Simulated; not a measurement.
`[SiH3][O][AlH][SiH3]` + `BCBN` → `BCB(N)[SiH3]` + `[AlH2][O][SiH3]`  (formal exchange of groups at the Si–Al bond)

Calculated with an electronic-structure code (gas phase, PBE0-D4/def2-TZVP geometries, no zero-point term in ΔE). CCSD(T)/CBS adds triple-zeta CCSD(T) − MP2 to the extrapolated MP2 energy (def2 sets, frozen cores). Functionals use def2-TZVPP. B3LYP here is the variant with VWN-RPA as its local correlation; programs differ in this. One conformer a species, not always the lowest.

| level | ΔE (kcal/mol) | difference from CCSD(T)/CBS |
| --- | --- | --- |
| r2SCAN-D4 | 5.8 | 0.3 |
| PBE0-D4 | 6.4 | 0.9 |
| B3LYP-D4 | 5.5 | 0.0 |
| ωB97X-V | 5.5 | 0.0 |
| ωB97M-V | 4.8 | -0.7 |
| r2SCAN | 6.0 | 0.5 |
| HF/def2-TZVPP | 7.1 | 1.6 |
| SCS-MP2/def2-QZVPP | 4.9 | -0.6 |
| MP2/CBS(def2) | 4.6 | -0.9 |
| CCSD/CBS(def2) | 5.8 | 0.3 |
| CCSD(T)/CBS | 5.5 | 0 |

Largest T1 diagnostic among the species: 0.013.

The D4 term adds −1.3 kcal/mol with B3LYP and −0.7 kcal/mol with PBE0; it sums over pairs of atoms, weighted by their polarisabilities, and B3LYP, whose exchange is more repulsive, gets the larger term. In def2-TZVPP, CCSD(T) changes the Hartree–Fock value by −1.6 kcal/mol (the triples alone add −0.4 kcal/mol) and MP2 changes it by −2.5 kcal/mol.

CCSD(T)/CBS has its own doubt, a few kJ/mol and more with outer-core shells, so smaller differences from it don't rank the levels.

Wall-clock times of runs on species here (8 to 14 atoms): PBE0-D4/def2-TZVPP single point (4 runs), 0.8 to 3 s each; B97M-V/def2-TZVPP single point (3 runs), 2 to 12 s each; MP2/def2-QZVPP single point (4 runs), 4.2 to 25 s each; PBE0-D4/def2-TZVP vibrational analysis (3 runs), 22 s to 2.4 min each. They ran on 2 to 4 threads of various Arm Neoverse and Intel Xeon processors. The hosts were shared, and the program was a development build.
